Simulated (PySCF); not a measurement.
Molfile (atoms numbered from 1):
```
C6H8Si
     RDKit          3D

 15 15  0  0  0  0  0  0  0  0999 V2000
    3.2916   -0.6533   -0.1731 C   0  0  0  0  0  0  0  0  0  0  0  0
    2.1358   -0.4133   -0.4715 C   0  0  0  0  0  0  0  0  0  0  0  0
    0.3860   -0.0516   -0.9037 Si  0  0  0  0  0  4  0  0  0  0  0  0
   -0.8269   -1.2753   -0.1070 C   0  0  0  0  0  0  0  0  0  0  0  0
   -1.6396   -0.3820    0.7936 C   0  0  0  0  0  0  0  0  0  0  0  0
   -1.3784    0.9330    0.8321 C   0  0  0  0  0  0  0  0  0  0  0  0
   -0.2753    1.4963   -0.0257 C   0  0  0  0  0  0  0  0  0  0  0  0
    4.3138   -0.8629    0.0884 H   0  0  0  0  0  0  0  0  0  0  0  0
    0.2889    0.0117   -2.3920 H   0  0  0  0  0  0  0  0  0  0  0  0
   -0.3084   -2.0673    0.4600 H   0  0  0  0  0  0  0  0  0  0  0  0
   -1.4594   -1.7920   -0.8493 H   0  0  0  0  0  0  0  0  0  0  0  0
   -2.4355   -0.8136    1.4112 H   0  0  0  0  0  0  0  0  0  0  0  0
   -1.9561    1.6011    1.4809 H   0  0  0  0  0  0  0  0  0  0  0  0
    0.5000    1.9961    0.5799 H   0  0  0  0  0  0  0  0  0  0  0  0
   -0.6525    2.2572   -0.7306 H   0  0  0  0  0  0  0  0  0  0  0  0
  1  2  3  0
  2  3  1  0
  3  4  1  0
  4  5  1  0
  5  6  2  0
  6  7  1  0
  7  3  1  0
  1  8  1  0
  3  9  1  0
  4 10  1  0
  4 11  1  0
  5 12  1  0
  6 13  1  0
  7 14  1  0
  7 15  1  0
M  END
```

Geometry: PBE0-D3(BJ)/def2-SVP; GIAO shifts from PySCF 2.14, gas phase, non-relativistic, averaged over equivalent atoms.

At PBE0/pcSseg-1 (166 basis functions, 27 s wall time on 1 thread of an Arm Neoverse V2, shared host):
```json
{"atoms": "C5/C6", "δ (ppm)": "140.5"}
{"atoms": "C1", "δ (ppm)": "104.7"}
{"atoms": "C2", "δ (ppm)": "89.0"}
{"atoms": "C4/C7", "δ (ppm)": "19.1"}
{"atoms": "Si3", "δ (ppm)": "-28.4"}
{"atoms": "H12/H13", "δ (ppm)": "6.05"}
{"atoms": "H9", "δ (ppm)": "4.66"}
{"atoms": "H8", "δ (ppm)": "2.38"}
{"atoms": "H10/H14", "δ (ppm)": "1.73"}
{"atoms": "H11/H15", "δ (ppm)": "1.70"}
```

References, each an isolated molecule treated in the same way: ¹³C (σref 184.41) and ²⁹Si (σref 351.99) and ¹H (σref 31.27) against TMS.

Problem. Estimate the result of repeating the calculation with PBE/pcSseg-1.

Solution. 
| atoms | δ at PBE/pcSseg-1 | change |
| --- | --- | --- |
| C5/C6 | 138.8 | -1.7 |
| C1 | 100.9 | -3.8 |
| C2 | 87.8 | -1.2 |
| C4/C7 | 21.5 | +2.4 |
| Si3 | -31.7 | -3.3 |
| H12/H13 | 6.03 | -0.02 |
| H9 | 4.78 | +0.12 |
| H8 | 2.29 | -0.09 |
| H10/H14 | 1.86 | +0.13 |
| H11/H15 | 1.84 | +0.14 |

Scale: TMS for ¹³C (180.03 ppm) and ²⁹Si (334.61 ppm) and ¹H (31.20 ppm) (reference shieldings calculated alike).

The largest change is at C1 (terminal alkyne carbon). Cost: 166 basis functions, 27 s wall time on 1 thread of an Arm Neoverse V2, shared host. The order of the carbon signals is the same at both levels.
